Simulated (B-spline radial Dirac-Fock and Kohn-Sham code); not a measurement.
# Subshell cross sections of Fr⁶⁺, photon energy 290 eV

System: francium as Fr⁶⁺, [Xe] 4f14 5d10 6s2 6p1.

Input file task.json (cfg lists n, l and occupation; rrms is the nuclear radius in fm):

```json
{"items": [{
  "Z": 87,
  "q": 6,
  "cfg": [[1, 0, 2], [2, 0, 2], [2, 1, 6], [3, 0, 2], [3, 1, 6], [3, 2, 10], [4, 0, 2], [4, 1, 6], [4, 2, 10], [4, 3, 14], [5, 0, 2], [5, 1, 6], [5, 2, 10], [6, 0, 2], [6, 1, 1]],
  "A": 223,
  "rrms": 5.6951,
  "do": ["binding", "quiet", "photo"],
  "hv": [21.22, 150, 200, 290.0, 400, 590.0, 734.0, 1000, 2000, 3380.0, 8047.8, 21800.0, 23800.0, 79200.0, 80000, 173000.0]
}]}
```

Launch: `python xray_run.py task.json out`

Method: a relativistic central-field model (Hartree-Slater potential of the initial state, Latter tail, multipole expansion of the photon field, Dirac-Fock thresholds). Computed with a radial B-spline solver. The asymmetry parameter β is from the dipole term alone. Kinetic energies are from the vacuum level. Open shells are spread statistically over j, without multiplet splitting.

```
  subshell  electrons  binding (eV)  kinetic (eV)  σ (kb)      β
O2 (5p1/2)          2         257.2         32.77    67.9   0.46
O3 (5p3/2)          4         221.4         68.62     196  -0.35
O4 (5d3/2)          4         136.7         153.3    71.3  -0.73
O5 (5d5/2)          6         131.7         158.3     122  -0.63
   P1 (6s)          2         93.86         196.1    21.0   1.43
P2 (6p1/2)       0.33         79.68         210.3    2.40   0.01
P3 (6p3/2)       0.67         72.86         217.1    8.83   0.26
```

Branching ratios of the spin-orbit partners (statistical value in brackets): 5p 2.89 (2.00), 5d 1.72 (1.50), 6p 3.68 (2.00).
